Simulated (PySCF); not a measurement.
Job file and geometry (Å, from GFN2-xTB) of an NMR shielding run on SMILES COCCC[Se][SiH3], C$_{4}$H$_{12}$OSeSi, GIAO PBE0/pcSseg-1 NMR shielding, non-relativistic, gas phase (PySCF); density fitting, a coarse starting grid and PySCF grid level 2 are the driver's defaults:

```
$ OMP_NUM_THREADS=1 python probes_run.py task.json out

{"job": {"kind": "nmr", "xc": "PBE0", "basis": "pcSseg-1"}, "charge": 0, "multiplicity": 1}
C     -2.890407     0.613313     1.061118
O     -1.947828     0.382461     0.049058
C     -1.388203    -0.909493     0.106580
C     -0.326598    -1.039296    -0.977540
C      0.856261    -0.123879    -0.720248
Se     1.914606    -0.689869     0.859257
Si     3.520092     0.908364     0.694732
H     -3.258945     1.627626     0.921243
H     -2.435504     0.521576     2.055685
H     -3.728125    -0.092829     0.993301
H     -2.174254    -1.667411    -0.039065
H     -0.929055    -1.080829     1.094733
H      0.003303    -2.079055    -1.028621
H     -0.772545    -0.765191    -1.936415
H      0.511743     0.893043    -0.531352
H      1.543601    -0.130188    -1.567998
H      4.178807     0.770343    -0.603115
H      4.426031     0.648221     1.802433
H      2.887219     2.222344     0.789081
```

**Question.** What does the program print?

**Answer.** 
```
coarse grid: 69312 points
cycle   1  E = -2924.8699602258  dE = -4.949e-01  |g| = 8.368e-01  |ddm| = 3.835e+00
cycle   2  E = -2924.8179986129  dE =  5.196e-02  |g| = 8.485e-01  |ddm| = 1.171e+00
cycle   3  E = -2924.9287873525  dE = -1.108e-01  |g| = 2.363e-01  |ddm| = 8.782e-01
cycle   4  E = -2924.9382175307  dE = -9.430e-03  |g| = 3.489e-02  |ddm| = 1.704e-01
cycle   5  E = -2924.9383802865  dE = -1.628e-04  |g| = 1.007e-02  |ddm| = 3.163e-02
cycle   6  E = -2924.9384049932  dE = -2.471e-05  |g| = 2.206e-03  |ddm| = 1.026e-02
cycle   7  E = -2924.9384057929  dE = -7.997e-07  |g| = 5.338e-04  |ddm| = 2.117e-03
final grid: 145504 points
cycle   8  E = -2924.9383985260  dE = -9.789e-08  |g| = 6.334e-04  |ddm| = 2.889e-03
cycle   9  E = -2924.9383984911  dE =  3.488e-08  |g| = 7.690e-04  |ddm| = 1.298e-03
cycle  10  E = -2924.9383986064  dE = -1.154e-07  |g| = 3.433e-05  |ddm| = 6.913e-04
cycle  11  E = -2924.9383986067  dE = -3.029e-10  |g| = 1.268e-05  |ddm| = 5.202e-05
converged SCF energy = -2924.9383986067

GIAO shielding tensors (ppm)
atom      isotropic    diamagn.    paramagn.     s11        s22        s33       span
  0 C      125.314     242.275    -116.961     93.731     98.258    183.953     90.222
  1 O      313.016     399.998     -86.983    282.758    311.879    344.410     61.653
  2 C      114.109     247.355    -133.245     84.735     95.841    161.753     77.018
  3 C      151.919     246.951     -95.032    146.877    149.894    158.987     12.110
  4 C      156.365     250.454     -94.090    124.618    165.459    179.017     54.398
  5 Se    2098.519    3002.543    -904.024   1730.222   1910.303   2655.033    924.810
  6 Si     408.657     879.796    -471.139    362.177    401.191    462.601    100.424
  7 H       27.769      28.290      -0.521     23.750     24.978     34.579     10.829
  8 H       28.324      29.170      -0.846     24.019     26.834     34.119     10.100
  9 H       28.345      27.305       1.040     24.404     25.676     34.956     10.552
 10 H       28.312      30.488      -2.176     23.986     27.845     33.104      9.118
 11 H       27.940      32.324      -4.384     22.950     28.699     32.169      9.219
 12 H       30.120      30.852      -0.731     24.931     29.478     35.951     11.020
 13 H       29.448      30.599      -1.152     24.425     27.425     36.493     12.069
 14 H       28.618      33.391      -4.772     22.715     28.174     34.966     12.251
 15 H       29.119      32.326      -3.207     21.403     28.999     36.956     15.553
 16 H       27.068      28.596      -1.528     22.554     24.940     33.711     11.156
 17 H       27.143      28.348      -1.205     23.116     24.379     33.935     10.819
 18 H       27.100      29.068      -1.968     22.397     25.336     33.568     11.171
```

Relativistic effects, spin–orbit coupling among them, are left out; they matter for Se and for the light atoms bonded to it.

Size and cost of the density-fitted run: 210 basis functions, 40 s wall time on 1 thread of an Arm Neoverse V2, shared host; peak memory 1 GiB.
